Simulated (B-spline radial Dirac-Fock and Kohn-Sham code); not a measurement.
# Ac¹⁴⁺: eigenvalues, ΔSCF and the reference

System: the Ac¹⁴⁺ ion in the configuration [Xe] 4f14 5d7.

The density-functional columns are spherical, spin-unpolarised Dirac-Kohn-Sham results without Breit or QED terms: −ε is minus the orbital energy of the initial state and ΔSCF the difference of two total energies. The reference in the last column comes from Dirac-Fock energy differences between relaxed states, corrected for Breit and QED terms. All numbers are from a radial finite-basis atomic code, in eV; a selection of levels is shown. The Kohn-Sham columns are given as differences from the reference. For the 1s level of heavy atoms much of the gap between ΔSCF and the reference is the Breit and QED part, -655.2 eV here; for other levels the error of the functional can be larger.

```tsv
level	LDA −ε − DF	LDA ΔSCF − DF	Dirac-Fock
K (1s)	-88.2	+648.9	107010.1
L1 (2s)	-189.4	-42.8	20108.3
L2 (2p1/2)	-121.6	+67.8	19338.6
L3 (2p3/2)	-155.9	-4.5	16126.4
M1 (3s)	-116.9	-67.6	5261.8
M2 (3p1/2)	-93.7	-40.8	4915.5
M3 (3p3/2)	-94.6	-47.9	4174.9
M5 (3d5/2)	-72.9	-20.0	3474.0
N1 (4s)	-70.4	-44.8	1524.4
N2 (4p1/2)	-60.4	-34.7	1369.5
N3 (4p3/2)	-59.3	-35.4	1177.7
N5 (4d5/2)	-44.6	-21.1	892.8
N6 (4f5/2)	-24.3	-0.3	564.4
N7 (4f7/2)	-24.6	-0.8	555.8
O1 (5s)	-25.3	-10.3	513.5
O2 (5p1/2)	-18.9	-4.2	451.1
O3 (5p3/2)	-19.2	-5.6	405.4
O4,5 (5d)	-11.0	+1.4	308.0
```

Values without a named source are computed, but for edge energies of neutral atoms, which are taken from tables.
